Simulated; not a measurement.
Species: Tm+. Configuration: [Xe] 4f13 6s1. Calculated with a radial shooting solver on a logarithmic mesh with Libxc functionals: Dirac Kohn-Sham, PBEsol, spin-unpolarised, spherical densities, point nucleus; open shells are shared between the two j in proportion to 2j + 1; speed of light set to 102.777 atomic units (0.75 times the physical value, a model run).

Unscreened Slater integrals over Kohn-Sham orbitals (hartree). Large and small components are both included.

| integral | value |
|---|---|
| F0(4f7/2,4f7/2) | 1.1070 |
| F2(4f7/2,4f7/2) | 0.50134 |
| F4(4f7/2,4f7/2) | 0.31029 |
| F6(4f7/2,4f7/2) | 0.22210 |
| F0(4f7/2,4f5/2) | 1.1341 |
| F2(4f7/2,4f5/2) | 0.51591 |
| F4(4f7/2,4f5/2) | 0.31969 |
| G2(4f7/2,4f5/2) | 0.51341 |
| G4(4f7/2,4f5/2) | 0.31824 |
| G6(4f7/2,4f5/2) | 0.22792 |
| F0(4f7/2,6s1/2) | 0.35311 |
| G3(4f7/2,6s1/2) | 0.017586 |
| F0(4f7/2,5p3/2) | 0.71572 |
| F2(4f7/2,5p3/2) | 0.24599 |
| G2(4f7/2,5p3/2) | 0.14078 |
| G4(4f7/2,5p3/2) | 0.10460 |
| F0(4f5/2,4f5/2) | 1.1625 |
| F2(4f5/2,4f5/2) | 0.53161 |
| F4(4f5/2,4f5/2) | 0.32987 |
| F0(4f5/2,6s1/2) | 0.35462 |
| G3(4f5/2,6s1/2) | 0.015581 |
| F0(4f5/2,5p3/2) | 0.72457 |
| F2(4f5/2,5p3/2) | 0.24287 |
| G2(4f5/2,5p3/2) | 0.13345 |
| G4(4f5/2,5p3/2) | 0.10018 |
| F0(6s1/2,6s1/2) | 0.27341 |
| F0(6s1/2,5p3/2) | 0.33753 |
| G1(6s1/2,5p3/2) | 0.038413 |
| F0(5p3/2,5p3/2) | 0.60497 |
| F2(5p3/2,5p3/2) | 0.32273 |

The calculation behind this took 0.22 s on one thread (processor not recorded).
